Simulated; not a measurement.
Reactions of `O[SiH](I)CF`.

Program: an electronic-structure code. Geometries: PBE0-D4/def2-TZVP. ΔE: electronic, gas phase. CBS: MP2 limit from def2 TZ/QZ plus the TZ coupled-cluster correction, frozen cores. This one scheme is used for every species. DFT in def2-TZVPP. B3LYP here is the variant with VWN-RPA as its local correlation; programs differ in this. def2 core potentials past Kr. For Ge, I, Ti outer-core shells are correlated without core-valence functions, which leaves a few kJ/mol of doubt a bond. Scalar relativity is left out up to krypton. Each species was taken in one conformer, which may not be the lowest. Close contacts that the SMILES don't draw, and that count in the energies: I···B 2.66 Å in `BB(C)I`.

```json
{"reaction": "`O[SiH](I)CF` + `NBO` → `NBOCF` + `O[SiH2]I`", "B3LYP-D4 (eV)": "0.34", "ωB97X-V (eV)": "0.30", "PBE-D4 (eV)": "0.37"}
{"reaction": "`O[SiH](I)CF` + `CC#CNC` → `C[SiH](O)I` + `CNC#CCF`", "B3LYP-D4 (eV)": "-0.35", "ωB97X-V (eV)": "-0.34", "PBE-D4 (eV)": "-0.36"}
{"reaction": "`O[SiH](I)CF` + `C[Si](F)(F)Cl` → `C[SiH](O)CF` + `F[Si](F)(Cl)I`", "B3LYP-D4 (eV)": "0.36", "ωB97X-V (eV)": "0.36", "PBE-D4 (eV)": "0.36"}
{"reaction": "`O[SiH](I)CF` + `B[NH][GeH3]` → `B[N]([GeH3])CF` + `O[SiH2]I`", "B3LYP-D4 (eV)": "0.26", "ωB97X-V (eV)": "0.23", "PBE-D4 (eV)": "0.27"}
{"reaction": "`O[SiH](I)CF` + `CO[B]([AlH2])[SiH3]` → `O[SiH]([AlH2])CF` + `COB([SiH3])I`", "B3LYP-D4 (eV)": "0.04", "ωB97X-V (eV)": "0.03", "PBE-D4 (eV)": "0.00"}
{"reaction": "`O[SiH](I)CF` + `C=CC(C)C` → `C=C[SiH](O)I` + `CC(C)CF`", "B3LYP-D4 (eV)": "-0.30", "ωB97X-V (eV)": "-0.32", "PBE-D4 (eV)": "-0.26"}
{"reaction": "`O[SiH](I)CF` + `FC(F)(F)F` → `O[SiH](F)I` + `FCC(F)(F)F`", "B3LYP-D4 (eV)": "-1.75", "ωB97X-V (eV)": "-1.73", "PBE-D4 (eV)": "-1.61"}
{"reaction": "`O[SiH](I)CF` + `BB(C)O` → `O[SiH](O)CF` + `BB(C)I`", "B3LYP-D4 (eV)": "0.20", "ωB97X-V (eV)": "0.25", "PBE-D4 (eV)": "0.14"}
{"reaction": "`O[SiH](I)CF` + `[CH3][Ti]([Cl])([Cl])[Cl]` → `C[SiH](I)CF` + `[OH][Ti]([Cl])([Cl])[Cl]`", "B3LYP-D4 (eV)": "-0.62", "ωB97X-V (eV)": "-0.63", "PBE-D4 (eV)": "-0.73"}
{"reaction": "`O[SiH](I)CF` + `O=[CH][AlH][OH]` → `O=C[SiH](O)CF` + `[OH][AlH][I]`", "B3LYP-D4 (eV)": "-0.70", "ωB97X-V (eV)": "-0.75", "PBE-D4 (eV)": "-0.68"}
```

(1) Give the CCSD(T)/CBS values in the same order. (Best estimate.)

Largest T1 diagnostic: 0.024, for `[OH][Ti]([Cl])([Cl])[Cl]`.

Results:

(1) The calculation gave: 0.38, -0.33, 0.37, 0.25, 0.01, -0.32, -1.82, 0.13, -0.54, -0.73 eV.

Wall times of runs on species here (5 to 15 atoms): PBE-D4/def2-TZVPP single point (30 runs), 1.3 to 12 s each on 2 to 4 threads; PBE0-D4/def2-TZVPP single point (30 runs), 1.6 to 14 s each on 2 to 4 threads; B3LYP-D4/def2-TZVPP single point (30 runs), 2.2 to 15 s each on 2 to 4 threads; PBE0-D4/def2-TZVP relaxation (30 runs), 11 s to 1.9 min each on 2 to 4 threads, plus one NVIDIA H100 GPU for one of the runs; PBE0-D4/def2-TZVP vibrational analysis (17 runs), 22 s to 3.3 min each on 2 to 4 threads; CCSD(T)/def2-TZVPP single point (30 runs), 3.5 s to 17 min each on 2 to 4 threads, plus one NVIDIA H100 GPU for 2 of the runs. They ran on various AMD EPYC, Arm Neoverse and Intel Xeon processors (where recorded). Some hosts and some GPUs were shared, and the program was a development build.
